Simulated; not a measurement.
Results of a calculation; reference values are marked as such.
Question: Coulomb parameter of the 5f shell of the curium ion Cm2+ in the model configuration [Rn] 5f6.5 6d1.5, as a second difference U = [E(n + 0.5) + E(n - 0.5) - 2 E(n)] / (0.5)^2 with all orbitals relaxed. "Bare": the charge of the atom changes with n. "Screened": the 6d shell takes up the change at fixed total charge, which measures U(5f,5f) + U(6d,6d) - 2 U(5f,6d). Code: a radial shooting solver on a logarithmic mesh with Libxc functionals. Model: Dirac Kohn-Sham, PBE, spin-unpolarised, spherical densities, point nucleus; open shells are shared between the two j in proportion to 2j + 1. Estimate both.

Answer: U(bare) = 13.471 eV, U(screened by 6d) = 2.677 eV.

Time and hardware: 5 timed runs behind this took 0.25 to 0.26 s of wall time each (median 0.26 s), on one thread (processor not recorded).
